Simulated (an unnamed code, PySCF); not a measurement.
Complex: HF (SMILES F) (first 2 atoms) with CHF3 (SMILES FC(F)F); geometry from B3LYP-D3(BJ)/def2-TZVP, rigid monomers moved along the line of their centres of mass till H2···F3 is 2.84 Å.
(charge 0, multiplicity 1):
```json
[
 {"atom": "F", "x (Å)": "0.2502", "y (Å)": "0.2326", "z (Å)": "-0.1442"},
 {"atom": "H", "x (Å)": "-0.0247", "y (Å)": "0.9142", "z (Å)": "0.4229"},
 {"atom": "F", "x (Å)": "-0.2100", "y (Å)": "1.1013", "z (Å)": "3.2507"},
 {"atom": "C", "x (Å)": "0.1743", "y (Å)": "-0.0738", "z (Å)": "3.8155"},
 {"atom": "F", "x (Å)": "-0.8656", "y (Å)": "-0.5570", "z (Å)": "4.4988"},
 {"atom": "F", "x (Å)": "1.1680", "y (Å)": "0.1889", "z (Å)": "4.6669"},
 {"atom": "H", "x (Å)": "0.4924", "y (Å)": "-0.7670", "z (Å)": "3.0382"}
]
```

Counterpoise-corrected where a basis set is named; no monomer relaxation. Rows marked so take none.

Cores are frozen in the correlated methods. Rows in 6-31G*, STO-3G carry no dispersion term and start afresh at each structure (6-31G* with six Cartesian d functions).

Run with the unnamed code with Gaussian orbitals; PySCF for 6-31G* rows, STO-3G rows, the dispersion terms. Each number belongs to the level named beside it.

```json
[
 {"level": "HF/STO-3G (no counterpoise)", "interaction energy (meV)": "-21.3"},
 {"level": "HF/6-31G* (no counterpoise)", "interaction energy (meV)": "-79.5"},
 {"level": "PBE-D3(BJ)/def2-TZVPPD", "interaction energy (meV)": "-70.9"},
 {"level": "B3LYP/def2-TZVPPD", "interaction energy (meV)": "-49.1"},
 {"level": "B3LYP-D3(BJ)/def2-TZVPPD", "interaction energy (meV)": "-65.3"},
 {"level": "PBE0-D4/def2-TZVPPD", "interaction energy (meV)": "-68.6"},
 {"level": "M06-2X/6-31G* (no counterpoise)", "interaction energy (meV)": "___"},
 {"level": "wB97M-V/def2-TZVPPD", "interaction energy (meV)": "-65.9"},
 {"level": "CCSD/aug-cc-pVDZ", "interaction energy (meV)": "___"}
]
```

What belongs in the gaps?


- M06-2X/6-31G* (no counterpoise), interaction energy (meV): -93.6
- CCSD/aug-cc-pVDZ, interaction energy (meV): -61.3
